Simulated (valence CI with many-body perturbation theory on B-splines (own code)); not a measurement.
**E1 line list for Fl¹⁰⁹⁺**

Calculated by valence CI with perturbative core correlation (CI+MBPT): three valence electrons over a frozen Dirac-Fock core [He], radial functions for each j: 11 s, 11 p, 10 d, 8 f, 5 g, 2 h, with the one-electron correlation potential Σ1, the two-electron term Σ2, the three-electron term Σ3, Breit, model QED; selected CI, second order for the rest, scaled by the run's own slope (own B-spline code, finite nucleus).

The last digits are not significant, and no measured levels were compared; by estimate large intervals hold to a few tenths of a per cent, small ones and those within an open d or f shell to about a per cent. The start configuration was taken from a lighter ion of the sequence.

Lines 51 to 100 of 600 in falling wavelength, among levels below 51768 eV, chosen from the strongest by gf and those to the six lowest levels. Wavelengths and rates use the calculated energies. Electric multipoles are in the length gauge, E1 and E2 with the static RPA response of the core. Weak lines are less certain than strong ones. Lines between different terms over intervals too small for the method are left out, as are lines whose strength nearly cancels. The highest levels of a list are the least certain.

Levels are named by their leading jj configuration (3d3/2^4 stands for four electrons in 3d with j = 3/2), which in mixed levels can hold well under half, so a name can repeat and another be missing. Letters in brackets count levels of one name in rising energy.

```tsv
λ vac (Å)	Upper	Lower	A (s⁻¹)	log gf	Branch %
28.02	(2s 2p1/2 6d3/2) J=3/2 [b]	(2s 2p1/2 6p1/2) J=1/2 [b]	3.01e+12	0.15	0.2
28.01	(2s 2p1/2 6d3/2) J=1/2	(2s 2p1/2 6p1/2) J=1/2 [b]	4.65e+12	0.04	0.2
27.77	(2s 2p1/2 6p3/2) J=1/2	(2s 2p1/2 6s) J=1/2 [b]	4.77e+12	0.04	0.9
27.75	(2s^2 6d3/2) J=3/2	(2s^2 6p1/2) J=1/2	5.58e+12	0.41	0.3
27.75	(2s 2p1/2 6d3/2) J=3/2 [a]	(2s 2p1/2 6p1/2) J=1/2 [a]	5.55e+12	0.41	0.6
27.72	(2s 2p1/2 6p3/2) J=3/2 [b]	(2s 2p1/2 6s) J=1/2 [b]	3.14e+12	0.16	0.8
27.69	(2s 2p1/2 6d3/2) J=5/2	(2s 2p1/2 6p1/2) J=3/2	5.60e+12	0.59	1.1
27.58	(2s 2p1/2 6d3/2) J=3/2 [b]	(2s 2p1/2 6p1/2) J=3/2	2.53e+12	0.06	0.2
27.53	(2s 2p1/2 6p3/2) J=3/2 [a]	(2s 2p1/2 6s) J=1/2 [a]	5.74e+12	0.42	2.0
27.49	(2s^2 6p3/2) J=3/2	(2s^2 6s) J=1/2	5.79e+12	0.42	3.6
27.46	(2s 2p1/2 6p3/2) J=5/2	(2s 2p1/2 6s) J=3/2	5.78e+12	0.59	3.8
27.44	(2s 2p1/2 6p3/2) J=3/2 [b]	(2s 2p1/2 6s) J=3/2	2.58e+12	0.07	0.7
19.22	(2p1/2^2 2p3/2) J=3/2	(2s 2p1/2 2p3/2) J=5/2	1.14e+11	-1.60	0.0
15.93	(2s 2p1/2 5d3/2) J=3/2 [b]	(2s 2p1/2 5p1/2) J=1/2 [b]	7.50e+12	0.06	0.3
15.90	(2s 2p1/2 5d3/2) J=1/2	(2s 2p1/2 5p1/2) J=1/2 [b]	1.17e+13	-0.05	0.3
15.77	(2p1/2^2 5d3/2) J=3/2	(2p1/2^2 5p1/2) J=1/2	1.38e+13	0.31	1.7
15.75	(2s^2 5d3/2) J=3/2	(2s^2 5p1/2) J=1/2	1.38e+13	0.31	0.5
15.75	(2s 2p1/2 5d3/2) J=3/2 [a]	(2s 2p1/2 5p1/2) J=1/2 [a]	1.37e+13	0.31	0.9
15.74	(2s 2p1/2 5p3/2) J=3/2 [b]	(2s 2p1/2 5s) J=1/2 [b]	8.00e+12	0.07	1.3
15.72	(2s 2p1/2 5p3/2) J=1/2	(2s 2p1/2 5s) J=1/2 [b]	1.27e+13	-0.03	1.6
15.72	(2s 2p1/2 5d3/2) J=5/2	(2s 2p1/2 5p1/2) J=3/2	1.39e+13	0.49	1.8
15.66	(2s 2p1/2 5d3/2) J=3/2 [b]	(2s 2p1/2 5p1/2) J=3/2	6.24e+12	-0.04	0.2
15.65	(2p1/2^2 5p3/2) J=3/2	(2p1/2^2 5s) J=1/2	1.46e+13	0.33	2.3
15.62	(2s 2p1/2 5p3/2) J=3/2 [a]	(2s 2p1/2 5s) J=1/2 [a]	1.46e+13	0.33	3.5
15.60	(2s^2 5p3/2) J=3/2	(2s^2 5s) J=1/2	1.48e+13	0.33	6.6
15.58	(2s 2p1/2 5p3/2) J=5/2	(2s 2p1/2 5s) J=3/2	1.48e+13	0.51	7.0
15.57	(2s 2p1/2 5p3/2) J=3/2 [b]	(2s 2p1/2 5s) J=3/2	6.60e+12	-0.02	1.1
15.12	(2p1/2 2p3/2 3d5/2) J=5/2 [b]	(2p1/2 2p3/2 3p3/2) J=3/2 [b]	1.30e+12	-0.57	0.0
15.09	(2p1/2 2p3/2 3d5/2) J=7/2 [b]	(2p1/2 2p3/2 3p3/2) J=5/2 [b]	1.43e+12	-0.41	0.0
15.05	(2p1/2^2 3d5/2) J=5/2	(2p1/2^2 3p3/2) J=3/2	1.80e+12	-0.44	0.0
14.94	(2s 2p1/2 3d5/2) J=5/2 [a]	(2s 2p1/2 3p3/2) J=3/2 [a]	1.84e+12	-0.43	0.0
14.94	(2s 2p3/2 3d5/2) J=7/2 [a]	(2s 2p3/2 3p3/2) J=5/2 [a]	1.46e+12	-0.41	0.0
14.93	(2s 2p1/2 3d5/2) J=7/2	(2s 2p1/2 3p3/2) J=5/2	1.85e+12	-0.31	0.0
14.88	(2s 2p1/2 3d5/2) J=5/2 [b]	(2s 2p1/2 3p3/2) J=3/2 [b]	1.59e+12	-0.50	0.0
14.87	(2p1/2 2p3/2 3d5/2) J=7/2 [a]	(2p1/2 2p3/2 3p3/2) J=5/2 [a]	1.86e+12	-0.31	0.1
14.85	(2s 2p3/2 3d5/2) J=5/2 [b]	(2s 2p3/2 3p3/2) J=3/2 [b]	1.61e+12	-0.50	0.0
14.81	(2p1/2 2p3/2 3d5/2) J=9/2	(2p1/2 2p3/2 3p3/2) J=7/2	1.90e+12	-0.20	0.1
14.73	(2s 2p3/2 3d5/2) J=9/2	(2s 2p3/2 3p3/2) J=7/2	1.94e+12	-0.20	11.3
14.72	(2s^2 3d5/2) J=5/2	(2s^2 3p3/2) J=3/2	1.97e+12	-0.42	0.0
14.65	(2s 2p3/2 3d5/2) J=7/2 [b]	(2s 2p3/2 3p3/2) J=5/2 [b]	1.99e+12	-0.29	0.0
14.53	(2p1/2 2p3/2 3d5/2) J=5/2 [a]	(2p1/2 2p3/2 3p3/2) J=3/2 [a]	1.29e+12	-0.61	0.0
7.967	(2s 2p1/2 4d3/2) J=3/2 [b]	(2s 2p1/2 4p1/2) J=1/2 [b]	2.17e+13	-0.08	0.4
7.948	(2s 2p1/2 4d3/2) J=1/2	(2s 2p1/2 4p1/2) J=1/2 [b]	3.24e+13	-0.21	0.5
7.880	(2s 2p1/2 4p3/2) J=3/2 [b]	(2s 2p1/2 4s) J=1/2 [b]	2.43e+13	-0.04	2.5
7.876	(2s 2p1/2 4p3/2) J=1/2	(2s 2p1/2 4s) J=1/2 [b]	3.77e+13	-0.15	2.8
7.865	(2s^2 4d3/2) J=3/2	(2s^2 4p1/2) J=1/2	4.03e+13	0.17	0.8
7.861	(2p1/2^2 4d3/2) J=3/2	(2p1/2^2 4p1/2) J=1/2	4.05e+13	0.18	2.8
7.841	(2s 2p1/2 4d3/2) J=3/2 [a]	(2s 2p1/2 4p1/2) J=1/2 [a]	3.92e+13	0.16	1.5
7.841	(2s 2p1/2 4d3/2) J=5/2	(2s 2p1/2 4p1/2) J=3/2	4.07e+13	0.35	3.1
7.827	(2p1/2^2 4p3/2) J=3/2	(2p1/2^2 4s) J=1/2	4.49e+13	0.22	4.5
```

(1) How does gf follow from A for the line at 28.01 Å?

## Answers

(1) gf = 1.4992 × (2J+1)_upper × A / σ², with σ = 3570627 cm⁻¹ and 2J+1 = 2: gf = 1.09.

The run behind this took 2.1 min of wall time on one thread of Arm Neoverse V1. The host was shared with other jobs.
